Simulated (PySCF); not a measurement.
Atomic charges against the basis set

Species: furfural, C5H4O2.
Numbering: `[O:1]=[CH:2][c:3]1[cH:4][cH:5][cH:6][o:7]1` (hydrogens: H8 on C2; H9 on C4; H10 on C5; H11 on C6)

PBE0 throughout (PySCF), one geometry, spherical d and f functions. One conformer (not necessarily the lowest) at the PBE0-D3(BJ)/def2-SVP geometry, without solvent, vibrations or thermal averaging. The first 7 of 11 kinds of atom are listed.

Mulliken charges (e):

```tsv
basis	functions	O1	C2	C3	C4	C5	C6	O7
STO-3G	39	-0.178	+0.080	+0.059	-0.107	-0.120	+0.012	-0.127
pcSseg-0	71	-0.470	+0.300	+0.077	-0.151	-0.314	+0.141	-0.621
6-31G	71	-0.391	+0.190	+0.161	-0.126	-0.246	+0.109	-0.500
6-31G*	106	-0.395	+0.167	+0.249	-0.196	-0.236	+0.078	-0.423
cc-pVDZ	118	-0.210	+0.185	+0.048	-0.020	-0.040	+0.114	-0.170
def2-SVP	118	-0.220	+0.189	+0.053	-0.041	-0.064	+0.140	-0.223
pcSseg-1	139	-0.359	+0.320	+0.075	-0.101	-0.154	+0.171	-0.371
aug-cc-pVDZ	197	-0.574	+0.772	+0.396	+0.570	+0.821	+0.144	-0.555
6-311+G(2d,p)	213	-0.394	-0.127	+0.504	-0.129	-0.136	+0.044	-0.283
def2-TZVP	241	-0.285	+0.049	+0.212	-0.194	-0.131	-0.001	-0.187
cc-pVTZ	266	-0.259	+0.101	+0.126	-0.169	-0.159	-0.013	-0.115
IGLO-III	285	-0.399	+0.173	+0.227	-0.122	-0.105	+0.069	-0.246
pcSseg-2	308	-0.376	+0.233	+0.303	-0.125	-0.023	+0.141	-0.320
```

IAO charges (e):

```json
{"basis": "STO-3G", "functions": "39", "O1": "-0.177", "C2": "+0.057", "C3": "+0.032", "C4": "-0.168", "C5": "-0.194", "C6": "-0.028", "O7": "-0.081"}
{"basis": "pcSseg-0", "functions": "71", "O1": "-0.360", "C2": "+0.195", "C3": "+0.077", "C4": "-0.171", "C5": "-0.216", "C6": "+0.025", "O7": "-0.205"}
{"basis": "6-31G", "functions": "71", "O1": "-0.374", "C2": "+0.193", "C3": "+0.083", "C4": "-0.171", "C5": "-0.212", "C6": "+0.012", "O7": "-0.207"}
{"basis": "6-31G*", "functions": "106", "O1": "-0.395", "C2": "+0.231", "C3": "+0.096", "C4": "-0.165", "C5": "-0.210", "C6": "+0.038", "O7": "-0.221"}
{"basis": "cc-pVDZ", "functions": "118", "O1": "-0.387", "C2": "+0.228", "C3": "+0.097", "C4": "-0.170", "C5": "-0.214", "C6": "+0.035", "O7": "-0.216"}
{"basis": "def2-SVP", "functions": "118", "O1": "-0.387", "C2": "+0.228", "C3": "+0.096", "C4": "-0.166", "C5": "-0.210", "C6": "+0.039", "O7": "-0.215"}
{"basis": "pcSseg-1", "functions": "139", "O1": "-0.401", "C2": "+0.235", "C3": "+0.093", "C4": "-0.168", "C5": "-0.214", "C6": "+0.036", "O7": "-0.222"}
{"basis": "aug-cc-pVDZ", "functions": "197", "O1": "-0.410", "C2": "+0.236", "C3": "+0.099", "C4": "-0.171", "C5": "-0.217", "C6": "+0.034", "O7": "-0.222"}
{"basis": "6-311+G(2d,p)", "functions": "213", "O1": "-0.412", "C2": "+0.237", "C3": "+0.099", "C4": "-0.170", "C5": "-0.217", "C6": "+0.035", "O7": "-0.224"}
{"basis": "def2-TZVP", "functions": "241", "O1": "-0.410", "C2": "+0.238", "C3": "+0.100", "C4": "-0.171", "C5": "-0.218", "C6": "+0.037", "O7": "-0.225"}
{"basis": "cc-pVTZ", "functions": "266", "O1": "-0.407", "C2": "+0.236", "C3": "+0.100", "C4": "-0.171", "C5": "-0.218", "C6": "+0.036", "O7": "-0.223"}
{"basis": "IGLO-III", "functions": "285", "O1": "-0.412", "C2": "+0.237", "C3": "+0.100", "C4": "-0.171", "C5": "-0.218", "C6": "+0.036", "O7": "-0.225"}
{"basis": "pcSseg-2", "functions": "308", "O1": "-0.411", "C2": "+0.238", "C3": "+0.099", "C4": "-0.171", "C5": "-0.218", "C6": "+0.037", "O7": "-0.225"}
```

Hirshfeld charges (e):

```
        basis  functions      O1      C2      C3      C4      C5      C6      O7
       STO-3G         39  -0.137  +0.092  +0.014  -0.053  -0.067  +0.019  -0.014
     pcSseg-0         71  -0.222  +0.106  +0.028  -0.057  -0.078  +0.026  -0.049
        6-31G         71  -0.237  +0.112  +0.032  -0.053  -0.076  +0.026  -0.068
       6-31G*        106  -0.240  +0.110  +0.035  -0.051  -0.076  +0.029  -0.059
      cc-pVDZ        118  -0.221  +0.099  +0.030  -0.056  -0.079  +0.025  -0.037
     def2-SVP        118  -0.229  +0.104  +0.034  -0.056  -0.079  +0.028  -0.043
     pcSseg-1        139  -0.235  +0.105  +0.035  -0.055  -0.078  +0.030  -0.054
  aug-cc-pVDZ        197  -0.239  +0.102  +0.034  -0.055  -0.079  +0.030  -0.060
6-311+G(2d,p)        213  -0.241  +0.103  +0.031  -0.053  -0.077  +0.031  -0.062
    def2-TZVP        241  -0.238  +0.102  +0.034  -0.054  -0.078  +0.030  -0.057
      cc-pVTZ        266  -0.235  +0.101  +0.034  -0.055  -0.079  +0.028  -0.052
     IGLO-III        285  -0.239  +0.101  +0.034  -0.054  -0.078  +0.030  -0.059
     pcSseg-2        308  -0.240  +0.102  +0.035  -0.054  -0.078  +0.030  -0.059
```

ESP-fitted charges (e):

| basis | functions | O1 | C2 | C3 | C4 | C5 | C6 | O7 |
| --- | --- | --- | --- | --- | --- | --- | --- | --- |
| STO-3G | 39 | -0.280 | +0.263 | +0.085 | -0.042 | -0.280 | +0.118 | -0.161 |
| pcSseg-0 | 71 | -0.484 | +0.435 | +0.114 | -0.070 | -0.415 | +0.177 | -0.320 |
| 6-31G | 71 | -0.489 | +0.449 | +0.094 | -0.039 | -0.382 | +0.162 | -0.305 |
| 6-31G* | 106 | -0.418 | +0.338 | +0.094 | -0.103 | -0.309 | +0.042 | -0.189 |
| cc-pVDZ | 118 | -0.403 | +0.332 | +0.074 | -0.105 | -0.299 | +0.026 | -0.162 |
| def2-SVP | 118 | -0.428 | +0.365 | +0.080 | -0.083 | -0.325 | +0.071 | -0.196 |
| pcSseg-1 | 139 | -0.449 | +0.372 | +0.091 | -0.092 | -0.345 | +0.067 | -0.210 |
| aug-cc-pVDZ | 197 | -0.461 | +0.384 | +0.068 | -0.045 | -0.355 | +0.070 | -0.202 |
| 6-311+G(2d,p) | 213 | -0.453 | +0.353 | +0.088 | -0.069 | -0.343 | +0.039 | -0.195 |
| def2-TZVP | 241 | -0.445 | +0.350 | +0.091 | -0.074 | -0.339 | +0.050 | -0.193 |
| cc-pVTZ | 266 | -0.431 | +0.334 | +0.094 | -0.086 | -0.321 | +0.038 | -0.183 |
| IGLO-III | 285 | -0.451 | +0.355 | +0.091 | -0.067 | -0.334 | +0.049 | -0.197 |
| pcSseg-2 | 308 | -0.461 | +0.370 | +0.092 | -0.059 | -0.350 | +0.071 | -0.208 |

Problem. Which scheme is steadiest as the basis changes?

Solution. Largest range over the bases for any column: Hirshfeld 0.10 e, ESP-fitted 0.21 e, IAO 0.23 e, Mulliken 1.13 e. Hirshfeld charges move least and Mulliken charges most, counted in e. Without the minimal STO-3G basis the ranges are Hirshfeld 0.03, ESP-fitted 0.16, IAO 0.05, Mulliken 1.13 e.

Problem. How much do the charges still move between the two largest bases, IGLO-III and pcSseg-2?

Solution. At most, over all atoms: Mulliken 0.082 e, IAO 0.001 e, Hirshfeld 0.001 e, ESP-fitted 0.023 e.

Problem. What do the same runs give for the total energy, the frontier levels and the dipole moment?

Solution. 
```
        basis  energy (Eh)  HOMO (eV)  LUMO (eV)  μ (D)
       STO-3G    -338.5602      -4.56       1.31   2.06
     pcSseg-0    -342.1579      -7.55      -1.85   3.63
        6-31G    -342.8487      -7.24      -1.64   3.71
       6-31G*    -342.9594      -6.99      -1.46   3.53
      cc-pVDZ    -342.9915      -7.08      -1.57   3.37
     def2-SVP    -342.7152      -7.22      -1.68   3.44
     pcSseg-1    -342.9294      -7.31      -1.82   3.60
  aug-cc-pVDZ    -343.0115      -7.25      -1.88   3.65
6-311+G(2d,p)    -343.0646      -7.26      -1.90   3.70
    def2-TZVP    -343.0961      -7.23      -1.83   3.63
      cc-pVTZ    -343.0840      -7.20      -1.77   3.56
     IGLO-III    -343.1000      -7.25      -1.88   3.66
     pcSseg-2    -343.0947      -7.28      -1.89   3.67
```

The dipole is fixed by the density alone, so its range of 1.65 D shows that the density itself changes with the basis, not only its division among atoms.

Cost: 13 timed runs behind this (inputs of 11 atoms) needed 5.3 to 49 s of wall time each (median 15 s), on one thread (processor not recorded). Of these: PBE0/STO-3G NMR shielding, 5.3 s; PBE0/def2-SVP NMR shielding, 7.4 s; PBE0/pcSseg-1 NMR shielding, 11 s; PBE0/aug-cc-pVDZ NMR shielding, 17 s; PBE0/IGLO-III NMR shielding, 28 s; PBE0/pcSseg-2 NMR shielding, 49 s. The times give a sense of scale, and aren't a controlled comparison.
